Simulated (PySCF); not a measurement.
Compound: C4H2AlF.
SMILES with atom numbers: `[CH:1]#[C:2][Al:3]([F:4])[C:5]#[CH:6]` (hydrogens: H7 on C1; H8 on C6)

Jobs on this species (8 atoms, 48 electrons) with PySCF (density fitting). Hardware of each: one thread of an Arm Neoverse V1, on a shared host. Other jobs ran on the host; a repeat could differ by tens of per cent or more. Peak memory is the resident size of the whole Python process, interpreter and libraries included.

```tsv
level and settings	work	basis functions	SCF cycles	wall time	peak memory
delta-SCF UKS PBE, pcX-2 on the ionised atom, pcseg-1 elsewhere, spin-free X2C	ΔSCF core ionisation, 5 holes	140	?	?	?
delta-SCF UKS HF, pcX-2 on the ionised atom, pcseg-1 elsewhere, spin-free X2C	ΔSCF core ionisation, 5 holes	140	82	18 s	0.54 GiB
delta-SCF UKS SCAN, def2-TZVP on the ionised atom, pcseg-1 elsewhere, spin-free X2C	ΔSCF core ionisation, 5 holes	117	92	18 s	0.54 GiB
delta-SCF UKS SCAN, pcX-2 on the ionised atom, pcseg-1 elsewhere, non-relativistic	ΔSCF core ionisation, 5 holes	140	91	19 s	0.54 GiB
delta-SCF UKS SCAN, pcX-2 on the ionised atom, pcseg-1 elsewhere, spin-free X2C	ΔSCF core ionisation, 5 holes	140	92	20 s	0.42 GiB
delta-SCF UKS B3LYP, pcX-2 on the ionised atom, pcseg-1 elsewhere, spin-free X2C	ΔSCF core ionisation, 5 holes	140	78	25 s	0.54 GiB
delta-SCF UKS PBE0, pcX-2 on the ionised atom, pcseg-1 elsewhere, spin-free X2C	ΔSCF core ionisation, 5 holes	140	77	25 s	0.54 GiB
PBE0-D3(BJ)/def2-SVP, grid level 1	geometry optimisation from a GFN2-xTB start shaken at random	98	55	25 s	0.40 GiB
delta-SCF UKS SCAN, pcX-1 on the ionised atom, pcseg-1 elsewhere, spin-free X2C	ΔSCF core ionisation, 5 holes	120	91	16 s	0.54 GiB
```

Fill in the missing figures.

- delta-SCF UKS PBE, pcX-2 on the ionised atom, pcseg-1 elsewhere, spin-free X2C; ΔSCF core ionisation, 5 holes: 12 s, 0.54 GiB, 84 SCF cycles

What do all jobs in the table cost together?

About 3.0 min; the longest takes about 14 % of that, and about 2.1 times as long as the shortest.
